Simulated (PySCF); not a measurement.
Choosing a molecule for a target property.

Each SMILES stands for a single optimised conformer of the isolated species, non-relativistic unless stated. Electronic properties by PySCF.

Dipoles, sizes and rotational constants follow the conformer. The torsions of the flexible species, by atom-mapped SMILES:
- `[CH2:1]=[C:2][CH:3]([F:4])[F:5]`: C1–C2–C3–F4 -2°
- `[CH2:1][C:2]1=[C:3]([CH:4]=[CH2:5])[C@H:6]1[O:7][CH:8]=[O:9]`: C2–C3–C4–C5 172°, C3–C6–O7–C8 -152°, C6–O7–C8–O9 1°
- `[CH2:1][c:2]1[cH:3][cH:4][c:5]([C:6]([CH3:7])=[O:8])[o:9]1`: C4–C5–C6–C7 180°
- `[CH2:1]=[CH:2]/[C:3]([Cl:4])=[C:5]/[SiH3:6]`: C1–C2–C3–Cl4 0°

(1) Wanted: isotropic g value below 2.0024 (unrestricted B3LYP/pcH-1, mean-field spin–orbit) and smallest rotational constant below 1.4 GHz (GFN2-xTB), at GFN2-xTB geometries. Which candidate meets both?
A. `C[N]C` [radical]
B. `C=C1[C]=CC1=S` [radical]
C. `C=C/C(Cl)=[C]/[SiH3]` [radical]
D. `FC([C]=C)F` [radical]
E. `[CH2]C1=C(C=C)[C@H]1OC=O` [radical]
F. `[CH2]C1=CC=C(C(C)=O)O1` [radical]

## Answers

(1) C. Computed values:
| species | isotropic g value | smallest rotational constant |
| --- | --- | --- |
| C=C1[C]=CC1=S [radical] | 2.00027 | 1.795 GHz |
| C=C/C(Cl)=[C]/[SiH3] [radical] | 2.00148 | 0.957 GHz |
| FC([C]=C)F [radical] | 2.00219 | 3.039 GHz |
| [CH2]C1=C(C=C)[C@H]1OC=O [radical] | 2.00260 | 0.827 GHz |
| [CH2]C1=CC=C(C(C)=O)O1 [radical] | 2.00365 | 0.906 GHz |
| C[N]C [radical] | 2.00447 | 8.676 GHz |

Timing: 6 timed runs behind this (inputs of 8 to 16 atoms) took 9.4 to 88 s of wall time each (median 39 s), on one thread of Arm Neoverse V1 or Arm Neoverse V2. The hosts were shared with other jobs, which can slow a run.
